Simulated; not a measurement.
The geometry has C5v symmetry (within 0.05 Å) and had no frequency check at the DFT level, so a distortion to lower symmetry isn't ruled out.

Species: SB11H11 (charge 0, multiplicity 1).

These are PBE0-D3(BJ)/def2-SVP values and carry that method's errors. No frequencies were computed at this level.

Input:
```yaml
crystal:
  periodic: [false, false, false]
  atoms:
    - { symbol: S, position_ang: [-0.967954, 1.567229, 0.882484] }
    - { symbol: B, position_ang: [0.530846, 1.633277, -0.410031] }
    - { symbol: B, position_ang: [-0.591473, -1.478365, 0.466972] }
    - { symbol: B, position_ang: [0.978982, -0.83522, 1.047588] }
    - { symbol: B, position_ang: [-1.07606, 0.975022, -1.004542] }
    - { symbol: B, position_ang: [0.864028, 0.908605, 1.243057] }
    - { symbol: B, position_ang: [-0.536712, -0.197477, 1.670498] }
    - { symbol: B, position_ang: [0.749099, -1.212709, -0.682788] }
    - { symbol: B, position_ang: [-0.917435, -0.770047, -1.148418] }
    - { symbol: B, position_ang: [0.451762, 0.310827, -1.566158] }
    - { symbol: B, position_ang: [1.623717, 0.270517, -0.208893] }
    - { symbol: B, position_ang: [-1.735938, -0.156404, 0.281663] }
    - { symbol: H, position_ang: [0.821752, 2.753352, -0.627918] }
    - { symbol: H, position_ang: [-0.974388, -2.551247, 0.765737] }
    - { symbol: H, position_ang: [1.687448, -1.461252, 1.749809] }
    - { symbol: H, position_ang: [-1.811012, 1.675131, -1.601529] }
    - { symbol: H, position_ang: [1.367781, 1.566081, 2.080122] }
    - { symbol: H, position_ang: [-0.927232, -0.245979, 2.780372] }
    - { symbol: H, position_ang: [1.307146, -2.116342, -1.191632] }
    - { symbol: H, position_ang: [-1.526797, -1.350779, -1.972042] }
    - { symbol: H, position_ang: [0.794013, 0.481116, -2.680075] }
    - { symbol: H, position_ang: [2.780227, 0.41293, -0.379629] }
    - { symbol: H, position_ang: [-2.891901, -0.178267, 0.505253] }
basis:
  gaussian: { orbitals: def2-svp }
hamiltonian:
  xc: pbe0
  dispersion: d3bj
relax:
  max_steps: 150
```

Output:

```
Functional definition: PBE0
2550 factors; integrals over basis functions are off by at most 3.6e-4 eV
mean field evaluation 1: about -18421.1763 eV, gradient 7.1e1 eV
mean field evaluation 2: about -18364.3293 eV, gradient 1.6e2 eV
mean field evaluation 4: about -18435.5998 eV, gradient 1.7e1 eV
mean field evaluation 8: about -18436.6545 eV, gradient 2.3e-1 eV
mean field evaluation 16: about -18436.6546 eV, gradient 5.5e-5 eV
mean field -18436.65463135 eV, -677.5345608887 hartree, gradient 5.5e-5 eV, S^2 0.000000; 0 other end points of the search recorded, 0 dependent functions left out
reference -18436.65466797 eV, -677.5345622344 hartree; 41, 41 occupied and 186, 186 virtual orbitals, 2550 factors
relax step   1: F+E_penalty+E_count = -18437.61244115 eV  Δ(F+E_penalty+E_count) = +0.000e0 eV  max|allowed force component| = 7.396e-1 eV/Å  Δτ_max = 0.0000 Å  (27 SCF iters, accepted)
these checks for a lower state are left out or cut short: starts, cluster_reference, orbital_swaps, neighbouring_geometries, increment
2550 factors; integrals over basis functions are off by at most 3.8e-4 eV
mean field -18436.78201390 eV, -677.5392421110 hartree, gradient 1.4e-5 eV, S^2 0.000000; 0 other end points of the search recorded, 0 dependent functions left out
reference -18436.78205077 eV, -677.5392434659 hartree; 41, 41 occupied and 186, 186 virtual orbitals, 2550 factors
relax step   2: F+E_penalty+E_count = -18437.73627894 eV  Δ(F+E_penalty+E_count) = -1.238e-1 eV  max|allowed force component| = 2.323e-1 eV/Å  Δτ_max = 0.0339 Å  (32 SCF iters, accepted)
these checks for a lower state are left out or cut short: starts, cluster_reference, orbital_swaps, neighbouring_geometries, increment
2550 factors; integrals over basis functions are off by at most 3.8e-4 eV
mean field -18436.77427942 eV, -677.5389578743 hartree, gradient 1.4e-5 eV, S^2 0.000000; 0 other end points of the search recorded, 0 dependent functions left out
reference -18436.77431645 eV, -677.5389592352 hartree; 41, 41 occupied and 186, 186 virtual orbitals, 2550 factors
relax step   3: F+E_penalty+E_count = -18437.72513035 eV  Δ(F+E_penalty+E_count) = +1.115e-2 eV  max|allowed force component| = 3.909e-1 eV/Å  Δτ_max = 0.0290 Å  (32 SCF iters, rejected (line search))
these checks for a lower state are left out or cut short: starts, cluster_reference, orbital_swaps, neighbouring_geometries, increment
2550 factors; integrals over basis functions are off by at most 3.8e-4 eV
mean field evaluation 32: about -18436.5485 eV, gradient 2.0e0 eV
mean field -18436.79975974 eV, -677.5398942586 hartree, gradient 1.4e-5 eV, S^2 0.000000; 0 other end points of the search recorded, 0 dependent functions left out
reference -18436.79979668 eV, -677.5398956164 hartree; 41, 41 occupied and 186, 186 virtual orbitals, 2550 factors
relax step   4: F+E_penalty+E_count = -18437.75165533 eV  Δ(F+E_penalty+E_count) = -1.538e-2 eV  max|allowed force component| = 2.916e-2 eV/Å  Δτ_max = 0.0145 Å  (32 SCF iters, accepted)
these checks for a lower state are left out or cut short: starts, cluster_reference, orbital_swaps, neighbouring_geometries, increment
2550 factors; integrals over basis functions are off by at most 3.8e-4 eV
mean field -18436.80008229 eV, -677.5399061121 hartree, gradient 1.0e-5 eV, S^2 0.000000; 0 other end points of the search recorded, 0 dependent functions left out
reference -18436.80011924 eV, -677.5399074703 hartree; 41, 41 occupied and 186, 186 virtual orbitals, 2550 factors
relax step   5: F+E_penalty+E_count = -18437.75190558 eV  Δ(F+E_penalty+E_count) = -2.503e-4 eV  max|allowed force component| = 5.779e-3 eV/Å  Δτ_max = 0.0033 Å  (25 SCF iters, accepted)
2550 factors; integrals over basis functions are off by at most 3.8e-4 eV
mean field -18436.80008229 eV, -677.5399061121 hartree, gradient 1.0e-5 eV, S^2 0.000000; 1 other end points of the search recorded, 0 dependent functions left out
reference -18436.80011924 eV, -677.5399074703 hartree; 41, 41 occupied and 186, 186 virtual orbitals, 2550 factors
Total energy: -18437.75194254 eV, -677.5748863312 hartree
Atom 0 at    -0.954181     1.544788     0.869764 Å, force    -0.003826     0.005468     0.003033 eV/Å
Atom 1 at     0.555954     1.646586    -0.431282 Å, force    -0.001055    -0.004956     0.000929 eV/Å
Atom 2 at    -0.584668    -1.480209     0.460986 Å, force    -0.000186     0.002638    -0.000044 eV/Å
Atom 3 at     0.979933    -0.839584     1.039401 Å, force    -0.001777     0.002223    -0.000709 eV/Å
Atom 4 at    -1.085972     0.974340    -1.038252 Å, force     0.003441    -0.003196     0.003055 eV/Å
Atom 5 at     0.896472     0.906257     1.257580 Å, force    -0.002017    -0.002906    -0.003738 eV/Å
Atom 6 at    -0.534845    -0.223680     1.694237 Å, force     0.001756     0.000224    -0.005104 eV/Å
Atom 7 at     0.751888    -1.217284    -0.685359 Å, force     0.003560    -0.005779    -0.003301 eV/Å
Atom 8 at    -0.909195    -0.774698    -1.148352 Å, force     0.000189     0.001743     0.001911 eV/Å
Atom 9 at     0.454679     0.302105    -1.564431 Å, force    -0.001057     0.000708     0.002524 eV/Å
Atom 10 at     1.622228     0.262012    -0.212317 Å, force    -0.002421     0.000884     0.000870 eV/Å
Atom 11 at    -1.760014    -0.181610     0.275380 Å, force     0.005096     0.000335    -0.000827 eV/Å
Atom 12 at     0.837210     2.790849    -0.640226 Å, force    -0.001166     0.002190     0.001143 eV/Å
Atom 13 at    -0.998124    -2.558489     0.786035 Å, force     0.000104    -0.001793    -0.000182 eV/Å
Atom 14 at     1.693167    -1.456476     1.781039 Å, force     0.001167    -0.001365     0.000223 eV/Å
Atom 15 at    -1.835973     1.696311    -1.628465 Å, force    -0.001349     0.002031     0.001067 eV/Å
Atom 16 at     1.391684     1.585440     2.109382 Å, force    -0.001148     0.002141     0.001218 eV/Å
Atom 17 at    -0.938611    -0.254291     2.820353 Å, force    -0.001329     0.002025     0.001214 eV/Å
Atom 18 at     1.320332    -2.137566    -1.203507 Å, force     0.001193    -0.001914    -0.001089 eV/Å
Atom 19 at    -1.556418    -1.344885    -1.982186 Å, force    -0.000086    -0.001339    -0.001209 eV/Å
Atom 20 at     0.789715     0.507398    -2.697964 Å, force     0.000806    -0.000620    -0.001498 eV/Å
Atom 21 at     2.798078     0.438447    -0.372113 Å, force     0.001620    -0.000663    -0.000625 eV/Å
Atom 22 at    -2.933440    -0.185763     0.510196 Å, force    -0.001515     0.001925     0.001139 eV/Å
Dipole moment:    -0.319440     0.517145     0.291162 e Å
```

Cost: roughly 110 core-seconds.
